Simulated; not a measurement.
The numbers below are computed, except where a source is named.
Species: Re4+. Configuration: [Kr] 4d10 4f14 5s1 5p6 5d3 6p1 (not the ground configuration). Level of theory: Dirac Kohn-Sham, RPBE, spin-unpolarised, spherical densities, point nucleus; open shells are shared between the two j in proportion to 2j + 1 (a radial shooting solver on a logarithmic mesh with Libxc functionals).

Radial electron density D(r) = 4 pi r^2 rho(r):

```
   r/bohr * D(r) (the largest magnitude, 136, reaches the edge; | marks zero)
 0.003014 |               *
 0.004084 |                     *
 0.005491 |                             *
 0.007442 |                                    *
  0.01001 |                                         *
  0.01356 |                                          *
  0.01823 |                                       *
  0.02471 |                                     *
  0.03349 |                                          *
  0.04502 |                                                    *
  0.06102 |                                                      *
  0.08203 |                                              *
   0.1112 |                                           *
   0.1507 |                                                  *
   0.2026 |                                         *
   0.2745 |                          *
   0.3691 |                              *
   0.5003 |                           *
    0.678 |             *
   0.9115 |       *
    1.235 |    *
    1.661 | *
    2.251 |*
    3.026 *
    4.102 *
    5.559 *
    7.474 *
```

D(r) has 4 maxima, at r = 0.0123, 0.0554, 0.154, 0.410 bohr, and minima at 0.0239, 0.100, 0.290 bohr, inside which lie 2.02, 11.13, 30.02 electrons.

Run time: the calculation behind this took 0.35 s of wall time on one thread (processor not recorded).
